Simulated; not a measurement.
The gallium ion Ga30+, configuration 1s1. Method: Dirac Kohn-Sham, SOGGA, spin-unpolarised, spherical densities, finite nucleus; Fermi nuclear charge, rms radius 3.9973 fm; computed with a radial shooting solver on a logarithmic mesh with Libxc functionals.

Normalised radial functions P(r) = r R(r) (large component), r in bohr:

r          1s1/2
0.00189   0.6605
0.0022    0.7586
0.002562  0.8698
0.002958  0.9885
0.003444  1.1291
0.004009  1.2866
0.004668  1.4617
0.005434  1.6551
0.006326  1.8669
0.007364  2.0962
0.008505  2.3280
0.009901  2.5851
0.01153   2.8502
0.01342   3.1167
0.01562   3.3755
0.01819   3.6151
0.02117   3.8216
0.02445   3.9724
0.02846   4.0679
0.03314   4.0818
0.03858   3.9999
0.04491   3.8132
0.05228   3.5205
0.06086   3.1314
0.07029   2.6929
0.08183   2.1871
0.09526   1.6760
0.1109    1.2002
0.1291    0.7942
0.1503    0.4794
0.175     0.2600

1s1/2: eigenvalue -12974.7 eV, 0 radial nodes, <r> = 0.0477 bohr, 90 % of the charge inside 0.0850 bohr.

Timing: the run behind this took 0.02 s on one thread (processor not recorded).
